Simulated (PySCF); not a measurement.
B3LYP has the VWN-RPA correlation part, as in Gaussian. Excitations are Tamm–Dancoff values on a coarser integration grid. The basis has no diffuse functions, so Rydberg states are missing or too high.

Cartesian coordinates (Å):
SMILES: NCN[SiH3]
```xyz
12

N     -2.1221     0.1560    -0.1783
C     -0.8318    -0.4315    -0.4812
N      0.2207    -0.1929     0.5031
Si     1.8202     0.3173     0.1242
H     -2.0162     1.1412     0.0372
H     -2.5445    -0.2872     0.6292
H     -0.9918    -1.5025    -0.6398
H     -0.4875    -0.0178    -1.4321
H      0.0613    -0.6575     1.3851
H      2.4767     0.7156     1.3911
H      1.7332     1.4664    -0.8090
H      2.6818    -0.7071    -0.5295
```
Charge 0, multiplicity 1.

Question: What S1 excitation (TDA), HOMO, dipole moment, HOMO–LUMO gap and total energy does B3LYP-D3(BJ)/def2-TZVP in PySCF give?

Answer: 
The S1 excitation (TDA) comes out as 5.68 eV and the HOMO is -6.54 eV. The dipole moment is 1.48 D. The HOMO–LUMO gap is 6.71 eV and the total energy comes out as -442.0351 Ha.
